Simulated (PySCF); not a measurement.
One ligand Y is varied and pulled off as a radical: Zn(Cl)1–Y. All species are isolated molecules in the gas phase. One relaxed conformer stands for each flexible species; it need not be the lowest. Multiplicities are imposed; where one is given, others were not computed. All members: neutral, multiplicity 1. Level: TPSSh-D3(BJ)/def2-TZVP // r2SCAN-D4/def2-SVP (PySCF), beside PBE-D3(BJ)/def2-TZVP // r2SCAN-D4/def2-SVP (PySCF) at the same geometries.  Orbital energies are measured against the vacuum level.

```json
[
 {"species": "[Zn(Cl)(F)]", "LUMO, PBE (eV)": "-2.75", "LUMO, TPSSh-D3(BJ) (eV)": "-2.18"},
 {"species": "[Zn(Cl)(Br)]", "LUMO, PBE (eV)": "-2.62", "LUMO, TPSSh-D3(BJ) (eV)": "-2.09"},
 {"species": "[Zn(Cl)(OH)]", "LUMO, PBE (eV)": "-2.28", "LUMO, TPSSh-D3(BJ) (eV)": "-1.74"},
 {"species": "[Zn(Cl)(OCH3)]", "LUMO, PBE (eV)": "-2.24", "LUMO, TPSSh-D3(BJ) (eV)": "withheld"},
 {"species": "[Zn(Cl)(NH2)]", "LUMO, PBE (eV)": "-1.80", "LUMO, TPSSh-D3(BJ) (eV)": "-1.28"},
 {"species": "[Zn(Cl)(N(CH3)2)]", "LUMO, PBE (eV)": "-1.75", "LUMO, TPSSh-D3(BJ) (eV)": "-1.21"},
 {"species": "[Zn(Cl)(CH3)]", "LUMO, PBE (eV)": "-1.30", "LUMO, TPSSh-D3(BJ) (eV)": "-0.80"}
]
```

### Question
Fit y = a + b·x, y being the LUMO at the first level, to the 6 complete rows by least squares, with x = the PBE value in eV. Give a, b and the rms residual, and predict the withheld value.

### Answer
Means of the 6 rows: x̄ = -2.0833, ȳ = -1.55 eV. Σ(x − x̄)² = 1.5761 and Σ(x − x̄)(y − ȳ) = 1.5245, so b = 0.967 and a = ȳ − b·x̄ = 0.465 eV. The rms residual is 0.013 eV. At x = -2.24 the line gives -1.70 eV. The run for [Zn(Cl)(OCH3)] gave -1.69 eV, so the line is off by 0.01 eV, within twice the rms residual.

Codes: PySCF.
